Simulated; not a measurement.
Consider the ligand exchange at a Ga–C bond: `B[CH]([GaH2])CO` + `N=CO` → `O/C=[N]/[GaH2]` + `BCCO`.

Calculated with an electronic-structure code (gas phase, PBE0-D4/def2-TZVP geometries, no zero-point term in ΔE). CBS: MP2 limit from def2 TZ/QZ plus the TZ coupled-cluster correction, frozen cores. This one scheme is used for every species. DFT in def2-TZVPP. B3LYP here is the variant with VWN-RPA as its local correlation; programs differ in this. For Ga outer-core shells are correlated without core-valence functions, which leaves a few kJ/mol of doubt a bond. Scalar relativity is left out up to krypton. One conformer a species, not always the lowest. Close contacts that the SMILES don't draw, and that count in the energies: O···Ga 2.13 Å in `B[CH]([GaH2])CO`.

CCSD(T)/CBS gives +39.6 kJ/mol.

**Question.** Another level gave +36.2 kJ/mol. Which?
A. MP2/def2-TZVPP
B. HF/def2-TZVPP
C. B3LYP/def2-TZVPP
D. CCSD/def2-TZVPP

**Answer.** D. CCSD/def2-TZVPP 36.2, HF/def2-TZVPP 1.8, MP2/def2-TZVPP 43.2, B3LYP 17.7 kJ/mol.

Largest T1 diagnostic among the species: 0.016.

In def2-TZVPP, CCSD(T) changes the Hartree–Fock value by +40.1 kJ/mol (the triples alone add +5.7 kJ/mol) and MP2 changes it by +41.4 kJ/mol. The D4 term adds +9.8 kJ/mol with B3LYP and +5.0 kJ/mol with PBE0; it sums over pairs of atoms, weighted by their polarisabilities, and B3LYP, whose exchange is more repulsive, gets the larger term.

CCSD(T)/CBS has its own doubt, a few kJ/mol and more with outer-core shells, so smaller differences from it don't rank the levels.

Wall times of runs on species here (6 to 13 atoms): PBE0-D4/def2-TZVPP single point (4 runs), 0.85 to 2.4 s each on 2 threads, plus one NVIDIA H100 GPU for one of the runs; PBE0-D4/def2-TZVP vibrational analysis (3 runs), 23 to 74 s each on 2 threads. They ran on various AMD EPYC, Arm Neoverse and Intel Xeon processors. The hosts and some GPUs were shared, so the times are rough. The program was a development build.
